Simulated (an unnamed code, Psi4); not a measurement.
Process, species as SMILES: [Li][OH] (LiOH) → [Li][OH] (LiOH) as doublet, charge +1 + e-

Wanted: adiabatic ionisation energy (0 K, with zero-point energies), in eV. Set-up: non-relativistic; six Cartesian d functions in 6-31G* and its kin unless marked 5d; no spin-orbit coupling; dispersion terms only where a functional's name holds one; UHF or UKS for open shells. First-principles rows: single points at B3LYP-D3(BJ) geometries (unnamed code), with unscaled harmonic terms from B3LYP/6-31G* at its own minima. The spin state of an ion or metal species was assumed, not searched.

```tsv
species	coefficient	E at wB97X-D/6-31G* (Psi4), Eh	E at B3LYP/def2-TZVPD (unnamed code), Eh	zero-point energy, kcal/mol
[Li][OH] (LiOH)	-1	-83.33996	-83.42488	7.74
[Li][OH] (LiOH) as doublet, charge +1	+1	-83.03197	-83.09471	6.37
```

 1 Eh = 27.2114 eV and 1 eV = 23.0605 kcal/mol.

**Question.** Work the quantity out at each level.

**Answer.** 
- wB97X-D/6-31G*: the sum of coefficient times E is 0.30799 Eh, or 8.381 eV; the thermal terms add -0.059. Result: 8.32 eV.
- B3LYP/def2-TZVPD: the sum of coefficient times E is 0.33017 Eh, or 8.984 eV; the thermal terms add -0.059. Result: 8.92 eV.
